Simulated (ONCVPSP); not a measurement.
**Building the ONCV potential for copper (Cu) (PBE, scalar-relativistic).**

| Property | Result |
| --- | --- |
| Element | copper |
| Generator | ONCVPSP 4.0.1 |
| Type | optimised norm-conserving Vanderbilt (ONCV) |
| Functional | PBE |
| Relativity | scalar-relativistic |
| Frozen core | [Ar] |
| Valence charge | 11 |
| Reference configuration | 3d9 (charge +2) |
| Partial waves | s scattering state at 0.32 Ha: rc 1.10 bohr, ncon 5, nbas 9, qcut 7.7 1/bohr, 2 projectors, debl 0.8 Ha; p scattering state at 0.06 Ha: rc 1.20 bohr, ncon 3, nbas 6, qcut 7.1 1/bohr, 1 projector; 3d: rc 1.20 bohr, ncon 3, nbas 8, qcut 11 1/bohr, 3 projectors, debl 0.3 Ha |
| Local potential | polynomial inside 0.85 bohr (lpopt 5, dvloc0 1 Ha) |
| Core correction | Teter function, fcfact 2.5, rcfact 1.6 |

All-electron outer shells of the reference configuration (PBE, scalar-relativistic, ld1.x):

| shell | level (eV) | outermost node (bohr) | outermost maximum (bohr) |
| --- | --- | --- | --- |
| 3d | -29.63 | – | 0.60 |

(1) Does the generator finish with these settings?

## Answers

(1) No. ONCVPSP 4.0.1 stopped with "optimize: ERROR ps0norm > uunorm, code will stop": the continuity conditions at rc already need more norm inside rc than the all-electron wave has, so norm conservation cannot be met. It happened in the s channel.

The ONCVPSP run behind this lasted 0.63 s of wall time on one thread (processor not recorded).
